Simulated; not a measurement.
Numerical settings for neutral dubnium, [Rn] 5f14 6d3 7s2. All-electron calculation, scalar-relativistic Kohn-Sham, BLYP, spin-polarised, spherical densities, point nucleus; open shells are filled with parallel spins first (spin-orbit coupling, left out, can overturn this in heavy ions). Program: a radial shooting solver on a logarithmic mesh with Libxc functionals. The defaults (mesh step 0.008 in ln r, mesh end at 40 bohr or more with all orbitals vanishing there, Anderson mixing 0.5 over 9 steps, residual threshold near 1e-9 with the energy settled to 1e-9 hartree or 1e-11 of itself, here a cap of 56 iterations) give E = -39521.206 hartree and 6d at -3.183 eV in 16 iterations. Run on one thread of a shared host, so times are rough (Arm Neoverse V2): 0.43 s of CPU time, 0.43 s wall, 16 iterations on 2728 mesh points. Changes against that run (0 stands for a change within the tolerance of the run):

| setting | iterations | converged | E (mhartree) | e(6d) (meV) | CPU (s) |
|---|---|---|---|---|---|
| mesh step in ln r 0.08 | 2 | no | diverged | - | 0.03 |
| mesh step in ln r 0.03 | 16 | yes | +0.0381 | 0 | 0.13 |
| mesh step in ln r 0.005 | 16 | yes | 0 | 0 | 0.67 |
| mesh end (bohr) 8 | 15 | yes | +6.02 | +282 | 0.39 |
| mesh end (bohr) 3 | 14 | level above zero | +3.18e+03 | +2.27e+04 | 0.34 |
| residual threshold 1e-16 | 56 | no | 0 | 0 | 0.71 |
| residual threshold 0.1 | 11 | yes | 0 | -0.409 | 0.34 |
| mixing 0.01 | 56 | no | +0.00559 | -0.259 | 1.6 |
| linear mixing, mixing 0.2 | 56 | no | -0.00913 | -0.0102 | 1.3 |
| linear mixing, mixing 0.5 | 31 | yes | 0 | 0 | 0.68 |
| mixing history 20 | 22 | yes | 0 | 0 | 0.53 |
| iteration cap 8 | 8 | no | +0.0319 | -5.68 | 0.26 |

Settled on a wrong energy, with an occupied level pushed above zero by the early mesh end: mesh end (bohr) 3 (+3.18 hartree). Apart from these: settings that end as converged yet miss the energy by more than 1 mhartree: mesh end (bohr) 8 (+0.00602 hartree). A mesh that ends early acts as a hard wall.
